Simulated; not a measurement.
Calculated with an electronic-structure code (gas phase, PBE0-D4/def2-TZVP geometries, no zero-point term in ΔE). CCSD(T)/CBS adds triple-zeta CCSD(T) − MP2 to the extrapolated MP2 energy (def2 sets, frozen cores). For Ge outer-core shells are correlated without core-valence functions, which leaves a few kJ/mol of doubt a bond. Scalar relativity is left out up to krypton. One conformer a species, not always the lowest.

`OC[NH][GeH3]` → `N[CH2][GeH2][OH]`  (isomerisation)

```
           species  CCSD(T)/CBS(def2) energy (Eh)
    `OC[NH][GeH3]`                    -2248.23813
`N[CH2][GeH2][OH]`                    -2248.26277
```

(1) Work out ΔE.

Largest T1 diagnostic among the species: 0.011.

Answers

(1) ΔE = (-2248.26277) − (-2248.23813) = -0.02464 Eh = -64.7 kJ/mol.

In def2-TZVPP, CCSD(T) changes the Hartree–Fock value by −4.3 kJ/mol (the triples alone add +0.5 kJ/mol) and MP2 changes it by −9.7 kJ/mol.

Wall times of runs on species here (11 atoms): PBE0-D4/def2-TZVPP single point (2 runs), 3 to 3.2 s each; CCSD(T)/def2-TZVPP single point (2 runs), 3.1 to 3.6 min each. They ran on 4 threads of Arm Neoverse V1. The hosts were shared, and the program was a development build.
